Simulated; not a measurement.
C2H3Cl3SSi, SMILES `C=CS[Si](Cl)(Cl)Cl` at its PBE0-D4/def2-TZVP geometry, where that method's forces vanish. The species carries charge 0 and has multiplicity 1.

```xyz
10

C     1.6567   -0.1864    0.3236
C     1.1436   -0.5584   -0.8398
S    -0.4968   -0.4205   -1.4613
Si   -1.6462    0.3722    0.1179
Cl   -3.5271    0.4569   -0.6354
Cl   -1.0649    2.2383    0.6786
Cl   -1.6312   -0.7994    1.7779
H     2.7076   -0.3635    0.5183
H     1.0873    0.2928    1.1091
H     1.7710   -1.0320   -1.5888
```

(1) What forces (eV/Å) does ωB97M-V/def2-TZVPP give on these atoms in the Gaussian-basis code of the program? (An estimate is asked.)

Results:

(1) Computed: 
```
C1   0.016 -0.009 -0.010
C2   0.266 -0.040  0.067
S3  -0.219  0.027 -0.070
Si4  0.049 -0.018 -0.025
Cl5 -0.037  0.004 -0.009
Cl6  0.013  0.030  0.006
Cl7  0.004 -0.022  0.026
H8  -0.084  0.015 -0.016
H9   0.018 -0.029 -0.055
H10 -0.027  0.044  0.087
```

Wall times of runs on this molecule (10 atoms): PBE0-D4/def2-TZVPP single point, 6 s; wB97M-V/def2-TZVPP single point, 12 s; PBE0-D4/def2-TZVP relaxation, 39 s. They ran on one NVIDIA H100 GPU, with 2 threads of AMD EPYC 7R13. The hosts and some GPUs were shared, and the program was a development build.
